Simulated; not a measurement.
The numbers below are computed, except where a source is named.
All-electron atom: Pa IX in [Hg] 6p3.

Level of theory: Dirac Kohn-Sham, relativistic LDA (MacDonald-Vosko exchange, VWN5 correlation), spin-unpolarised, spherical densities, finite nucleus; open shells fill j = l - 1/2 first; Fermi nuclear charge, rms radius 5.6995 fm (a radial shooting solver on a logarithmic mesh with Libxc functionals).

Energy parts (eV):
total: -739992.95
kinetic: 895657.18
electron-nucleus: -1893517.46
Hartree: 268367.05
exchange-correlation: -10499.72

Orbitals (lengths in bohr, moments of r in powers of bohr):
1s1/2: occ. 2; eigenvalue (eV) -111856.5; <r^4> 2.120e-07
2s1/2: occ. 2; eigenvalue (eV) -20910.69; <r^4> 0.00002888
2p1/2: occ. 2; eigenvalue (eV) -20188.05; <r^4> 0.00001654
2p3/2: occ. 4; eigenvalue (eV) -16619.52; <r^4> 0.00003051
3s1/2: occ. 2; eigenvalue (eV) -5340.055; <r^4> 0.001026
3p1/2: occ. 2; eigenvalue (eV) -5006.214; <r^4> 0.0008693
3p3/2: occ. 4; eigenvalue (eV) -4185.366; <r^4> 0.001358
3d3/2: occ. 4; eigenvalue (eV) -3646.164; <r^4> 0.0008602
3d5/2: occ. 6; eigenvalue (eV) -3477.483; <r^4> 0.0009786
4s1/2: occ. 2; eigenvalue (eV) -1426.618; <r^4> 0.02094
4p1/2: occ. 2; eigenvalue (eV) -1275.635; <r^4> 0.02133
4p3/2: occ. 4; eigenvalue (eV) -1062.306; <r^4> 0.03212
4d3/2: occ. 4; eigenvalue (eV) -818.5233; <r^4> 0.03385
4d5/2: occ. 6; eigenvalue (eV) -778.9000; <r^4> 0.03796
4f5/2: occ. 6; eigenvalue (eV) -457.2978; <r^4> 0.04122
4f7/2: occ. 8; eigenvalue (eV) -447.0241; <r^4> 0.04359
5s1/2: occ. 2; eigenvalue (eV) -393.4342; <r^4> 0.3795
5p1/2: occ. 2; eigenvalue (eV) -334.8141; <r^4> 0.4555
5p3/2: occ. 4; eigenvalue (eV) -284.2120; <r^4> 0.6849
5d3/2: occ. 4; eigenvalue (eV) -197.2507; <r^4> 1.124
5d5/2: occ. 6; eigenvalue (eV) -189.5469; <r^4> 1.260
6s1/2: occ. 2; eigenvalue (eV) -137.0520; <r^4> 6.613
6p1/2: occ. 2; eigenvalue (eV) -117.7200; <r^4> 8.969
6p3/2: occ. 1; eigenvalue (eV) -106.1550; <r^4> 12.69

The highest occupied level is 6p3/2 at -106.15 eV. For comparison, the ionisation energy in NIST's Atomic Spectra Database is 111 eV (theoretical). In exact Kohn-Sham theory the highest level is minus the ionisation energy, but local and semilocal functionals leave it too shallow, through self-interaction and a potential that decays too fast; potentials with the right tail come closer. The density falls to 0.001 e/bohr^3 at r = 2.93 bohr. The electron density at the nucleus is 5.623e+06 e/bohr^3.

Beside tabulated values, note that spin-unpolarised runs miss the spin-polarisation part of the exchange energy of open shells.

The calculation behind this took 0.15 s of wall time on one thread (processor not recorded).
